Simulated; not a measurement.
# Two structures, one formula

The two ends of one reaction step of C$_{3}$H$_{7}$B, closed shell (PBE0-D4/def2-TZVP).

A:

B1  (-0.237, -0.470, -1.707)
C2  (0.508, -0.363, 1.345)
H3  (0.310, -1.476, -1.358)
H4  (-0.591, -0.391, -2.849)
C5  (-0.489, 0.690, -0.744)
C6  (-0.159, 0.707, 0.563)
H7  (-0.139, -0.678, 2.172)
H8  (1.421, 0.026, 1.808)
H9  (0.757, -1.232, 0.741)
H10  (-0.980, 1.589, -1.113)
H11  (-0.401, 1.599, 1.143)
(Å)

B:

B1  (0.036, -0.492, -0.601)
C2  (0.410, -1.013, 0.853)
H3  (0.947, -0.333, -1.370)
H4  (-1.015, -0.861, -1.055)
C5  (-0.565, 1.533, -0.952)
C6  (-0.379, 1.552, 0.238)
H7  (-0.413, -0.991, 1.574)
H8  (1.285, -0.534, 1.301)
H9  (0.672, -2.070, 0.718)
H10  (-0.755, 1.616, -1.997)
H11  (-0.222, 1.594, 1.290)
(Å)

Program: an electronic-structure code. Basis: def2-TZVPP. Cores are frozen in the correlated methods. B3LYP uses VWN-RPA correlation.

Problem. Which structure is lower at CCSD(T), and by how much? (An estimate is asked for; the value comes from the calculation.)

Solution. Computed: A, by 1.771 eV (electronic energy, against the other). By their contacts, A is C₃H₇B ([BH2][CH][CH][CH3]) and B is a complex of CH₅B ([BH2][CH3]) + C₂H₂ (C#C).

All methods give the same order:

```csv
method,E(B) − E(A) (eV)
SPW92,1.918
PBE-D4,1.852
BLYP-D4,1.804
r2SCAN-D4,1.873
B97M-V,1.976
PBE0-D4,1.957
B3LYP-D4,1.901
r2SCAN0-D4,1.950
BHLYP-D4,2.025
CAM-B3LYP-D4,1.923
wB97X-V,1.910
wB97M-V,1.790
B2PLYP,1.831
PBE-QIDH,1.911
RPA on PBE,1.812
HF,2.109
MP2,1.689
CCSD,1.824
CCSD(T),1.771
```

No T1 diagnostic of these runs exceeds 0.011.

Labels in which every atom is bracketed show which atoms are joined, not bond orders.

For scale, one of the runs: CCSD(T)/def2-TZVPP, 222 basis functions, launched by `dft run in.yaml --threads 4 --pin off --events-out ev --progress --plain --max-ram 9574MiB`. The run took 59 s on 4 CPU threads of an AMD EPYC 7R43 (shared host), with 3.7 GiB of host memory at its peak.
